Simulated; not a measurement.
Reactions of BH8NSi2, SMILES `B[SiH2]N[SiH3]`.

Program: an electronic-structure code. Geometries: PBE0-D4/def2-TZVP. ΔE: electronic, gas phase. CBS: MP2 limit from def2 TZ/QZ plus the TZ coupled-cluster correction, frozen cores. This one scheme is used for every species. def2 core potentials past Kr. For In, Se outer-core shells are correlated without core-valence functions, which leaves a few kJ/mol of doubt a bond. Scalar relativity is left out up to krypton. Each species was taken in one conformer, which may not be the lowest.

**Question.** Order these by ΔE at CCSD(T)/CBS, lowest first. (Estimate.)
A. `B[SiH2]N[SiH3]` + H–F → `F[SiH2]N[SiH3]` + BH₃
B. `B[SiH2]N[SiH3]` + `C[O][AlH][NH2]` → `B[NH][AlH][O]C` + `[SiH3]N[SiH3]`
C. `B[SiH2]N[SiH3]` + `[OH][Al]([OH])[F]` → `B[O][Al]([OH])[F]` + `[SiH3]N[SiH3]`
D. `B[SiH2]N[SiH3]` + `BO` → `B[SiH2]BO` + `N[SiH3]`
E. `B[SiH2]N[SiH3]` + `[SiH3][SiH2][SeH]` → `B[Se][SiH2][SiH3]` + `[SiH3]N[SiH3]`
F. `B[SiH2]N[SiH3]` + H₂S → `[SiH3]N[SiH2]S` + BH₃
G. `B[SiH2]N[SiH3]` + `[InH3]` → `B[SiH2][InH2]` + `N[SiH3]`
H. `B[SiH2]N[SiH3]` + `C[O][In]([OH])[OH]` → `C[O][In]([OH])[O][SiH3]` + `B[SiH2]N`

**Answer.** A (-41.5 kcal/mol), C (-38.9 kcal/mol), B (-35.8 kcal/mol), E (-27.8 kcal/mol), F (-21.4 kcal/mol), H (-11.5 kcal/mol), G (-2.7 kcal/mol), D (+16.7 kcal/mol).

Largest T1 diagnostic: 0.017, for `C[O][In]([OH])[OH]`.

Wall times of runs on species here: PBE0-D4/def2-TZVP vibrational analysis (16 runs), 1.2 s to 3 min each. They ran on 2 to 4 threads of various AMD EPYC, Arm Neoverse and Intel Xeon processors (where recorded), plus one NVIDIA H100 GPU for one of the runs. Some shared hosts and GPUs; development build.
